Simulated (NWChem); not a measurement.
# C4H4O2; SMILES O=C[C@H]1OC=C1

```xyz
10

O      0.0769     2.3448     0.0041
C     -0.1844     1.2300    -0.3519
C     -0.0437     0.0114     0.5271
C      1.0785    -0.8921     0.0720
C      0.1061    -1.7391    -0.3037
O     -0.9802    -1.0133     0.1056
H     -0.5180     0.9828    -1.3927
H     -0.1421     0.2512     1.5964
H      2.1620    -0.8328     0.0379
H     -0.0143    -2.7147    -0.7802
```
Atoms are numbered in this order, from 1.

Program: NWChem. All runs use the structure optimised with PBE0/def2-SVP. Total energies of different functionals are on different scales.

```json
[
 {"level": "PBE/def2-TZVP", "energy (Ha)": "-304.9606", "highest occupied level (eV)": "-6.00", "orbital gap (eV)": "3.68", "dipole (D)": "2.61"},
 {"level": "B3LYP/def2-TZVP", "energy (Ha)": "-305.3100", "highest occupied level (eV)": "-7.04", "orbital gap (eV)": "5.59", "dipole (D)": "2.76"},
 {"level": "CAM-B3LYP/def2-TZVP", "energy (Ha)": "-305.1743", "highest occupied level (eV)": "-8.61", "orbital gap (eV)": "8.63", "dipole (D)": "2.81"},
 {"level": "BLYP/def2-TZVP", "energy (Ha)": "-305.2299", "highest occupied level (eV)": "-5.89", "orbital gap (eV)": "3.69", "dipole (D)": "2.65"},
 {"level": "PBE0/def2-TZVP", "energy (Ha)": "-304.9638", "highest occupied level (eV)": "[?]", "orbital gap (eV)": "[?]", "dipole (D)": "2.75"}
]
```

Fill in the missing entries.


- PBE0/def2-TZVP, highest occupied level (eV): -7.25
- PBE0/def2-TZVP, orbital gap (eV): 6.08
